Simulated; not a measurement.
Reactions of Cl2FH3Si2 (`F[Si]([SiH3])(Cl)Cl`).

Gas-phase electronic energies from the program, PBE0-D4/def2-TZVP geometries. CBS: MP2 limit from def2 TZ/QZ plus the TZ coupled-cluster correction, frozen cores. This one scheme is used for every species. DFT in def2-TZVPP. B3LYP here is the variant with VWN-RPA as its local correlation; programs differ in this. Elements past krypton have def2 core potentials. For Ge, In outer-core shells are correlated without core-valence functions, which leaves a few kJ/mol of doubt a bond. Scalar relativity is left out up to krypton. Each species was taken in one conformer, which may not be the lowest.

```csv
reaction,CCSD(T)/CBS(def2) (kcal/mol)
`F[Si]([SiH3])(Cl)Cl` + `CBF` → `F[SiH](Cl)Cl` + `CB(F)[SiH3]`,6.1
`F[Si]([SiH3])(Cl)Cl` + `O[SiH2]S` → `O[SiH2]S[Si](F)(Cl)Cl` + SiH₄,?
`F[Si]([SiH3])(Cl)Cl` + `[OH][GeH2][O][SiH3]` → `[SiH3][O][GeH2][O][SiH3]` + `F[SiH](Cl)Cl`,-24.5
`F[Si]([SiH3])(Cl)Cl` + `[CH2]1[S][GeH2]1` → `[SiH3][GeH]1[CH2][S]1` + `F[SiH](Cl)Cl`,?
`F[Si]([SiH3])(Cl)Cl` + `CC(N)O` → `CC(O)N[SiH3]` + `F[SiH](Cl)Cl`,-11.0
`F[Si]([SiH3])(Cl)Cl` + `O[Si]S` → `[SiH3]O[Si]S` + `F[SiH](Cl)Cl`,-24.4
`F[Si]([SiH3])(Cl)Cl` + `CC(C)CO` → `O[Si](F)([SiH3])Cl` + `CC(C)CCl`,?
`F[Si]([SiH3])(Cl)Cl` + `C=C` → `C=C[Si](F)(Cl)Cl` + SiH₄,-3.8
`F[Si]([SiH3])(Cl)Cl` + `O[SiH2][SiH](O)S` → `O[SiH2][Si](F)(Cl)Cl` + `O[SiH2][SiH2]S`,4.4
`F[Si]([SiH3])(Cl)Cl` + `C[S][In]([Cl])[Cl]` → `[SiH3][In]([Cl])[Cl]` + `CS[Si](F)(Cl)Cl`,-6.3
```

(1) Fill in the missing values. (Best estimate.)

Largest T1 diagnostic: 0.015, for `O[Si]S`.

Results:

(1) Computed: `F[Si]([SiH3])(Cl)Cl` + `O[SiH2]S` → `O[SiH2]S[Si](F)(Cl)Cl` + SiH₄: -16.6 kcal/mol; `F[Si]([SiH3])(Cl)Cl` + `[CH2]1[S][GeH2]1` → `[SiH3][GeH]1[CH2][S]1` + `F[SiH](Cl)Cl`: -7.7 kcal/mol; `F[Si]([SiH3])(Cl)Cl` + `CC(C)CO` → `O[Si](F)([SiH3])Cl` + `CC(C)CCl`: -10.4 kcal/mol.

Wall-clock times of runs on species here (5 to 15 atoms): PBE0-D4/def2-TZVPP single point (26 runs), 0.45 to 10 s each on 2 to 8 threads, plus one NVIDIA H100 GPU for one of the runs; PBE0-D4/def2-TZVP vibrational analysis (20 runs), 9 s to 5 min each on 2 to 8 threads. They ran on various AMD EPYC, Arm Neoverse and Intel Xeon processors (where recorded). Some hosts and some GPUs were shared with other jobs. The program was a development build.
